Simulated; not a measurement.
Reactions of CH₆InNO (`NC[O][InH2]`).

Gas-phase electronic energies from the program, PBE0-D4/def2-TZVP geometries. CBS: MP2 limit from def2 TZ/QZ plus the TZ coupled-cluster correction, frozen cores. DFT in def2-TZVPP. B3LYP here is the variant with VWN-RPA as its local correlation; programs differ in this. Elements past krypton have def2 core potentials. For As, In, Te outer-core shells are correlated without core-valence functions, which leaves a few kJ/mol of doubt a bond. Scalar relativity is left out up to krypton. One conformer a species, not always the lowest.

```json
{"reaction": "`NC[O][InH2]` + `O=CB[TeH]` → `[InH2][BH][TeH]` + `NCOC=O`", "ωB97M-V (kJ/mol)": "-22", "B3LYP-D4 (kJ/mol)": "-14", "MP2/CBS(def2) (kJ/mol)": "-12"}
{"reaction": "`NC[O][InH2]` + `NC([AsH2])C=O` → `N[CH]([AsH2])[InH2]` + `NCOC=O`", "ωB97M-V (kJ/mol)": "22", "B3LYP-D4 (kJ/mol)": "23", "MP2/CBS(def2) (kJ/mol)": "24"}
{"reaction": "`NC[O][InH2]` + CH₃NH₂ → `CNCN` + `[OH][InH2]`", "ωB97M-V (kJ/mol)": "-15", "B3LYP-D4 (kJ/mol)": "-11", "MP2/CBS(def2) (kJ/mol)": "-18"}
{"reaction": "`NC[O][InH2]` + `CB[SiH3]` → `C[BH][InH2]` + `NCO[SiH3]`", "ωB97M-V (kJ/mol)": "-57", "B3LYP-D4 (kJ/mol)": "-50", "MP2/CBS(def2) (kJ/mol)": "-54"}
{"reaction": "`NC[O][InH2]` + `CCS` → `CCSCN` + `[OH][InH2]`", "ωB97M-V (kJ/mol)": "-23", "B3LYP-D4 (kJ/mol)": "-20", "MP2/CBS(def2) (kJ/mol)": "-34"}
```

Give the CCSD(T)/CBS values in the same order. (Best estimate.)

The calculation gave: -13, 26, -14, -49, -25 kJ/mol.

Largest T1 diagnostic: 0.017, for `[OH][InH2]`.

Wall-clock times of runs on species here (5 to 14 atoms): PBE0-D4/def2-TZVPP single point (14 runs), 0.96 to 5.5 s each; B97M-V/def2-TZVPP single point (12 runs), 3 to 18 s each; PBE0-D4/def2-TZVP relaxation (14 runs), 4.4 s to 5.3 min each; CCSD(T)/def2-TZVPP single point (14 runs), 7 s to 8.4 min each. They ran on 2 to 4 threads of various AMD EPYC, Arm Neoverse and Intel Xeon processors (where recorded). Some hosts were shared, so the times are rough. The program was a development build.
